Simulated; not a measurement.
Exchange energies: the exact (Fock) value of the Kohn-Sham orbitals and density-functional approximations, in hartree. Species: Sb3+ [Kr] 4d10 5s2; Lr2+ [Rn] 5f14 7s1; No+ [Rn] 5f14 7s1; Ti4+ [Ar]. Method: non-relativistic Kohn-Sham, PBE, spin-polarised, spherical densities, point nucleus; computed with a radial shooting solver on a logarithmic mesh with Libxc functionals. Every spin shell is full or empty, so the densities are truly spherical. Functionals are evaluated on that one density, not self-consistently.

functional	Sb3+	Lr2+	No+	Ti4+
exact	-162.943	-519.490	-511.626	-39.6727
LDA	-155.08	-502.05	-494.44	-36.781
B88	-162.99	-519.91	-512.10	-39.664
PBE	-162.26	-517.93	-510.14	-39.451
PBEsol	-159.28	-511.23	-503.52	-38.381
revPBE	-162.49	-518.28	-510.49	-39.590
AM05	-155.62	-502.86	-495.24	-37.113
G96	-163.52	-522.12	-514.27	-39.727
APBE	-163.45	-520.65	-512.83	-39.867
MS2	-161.99	-516.09	-508.34	-39.657
TASK	-159.32	-511.05	-503.31	-38.537
MVS	-163.06	-519.73	-511.91	-39.603

Time and hardware: 4 timed runs behind this took 0.35 to 0.87 s of wall time each, on one thread (processor not recorded).
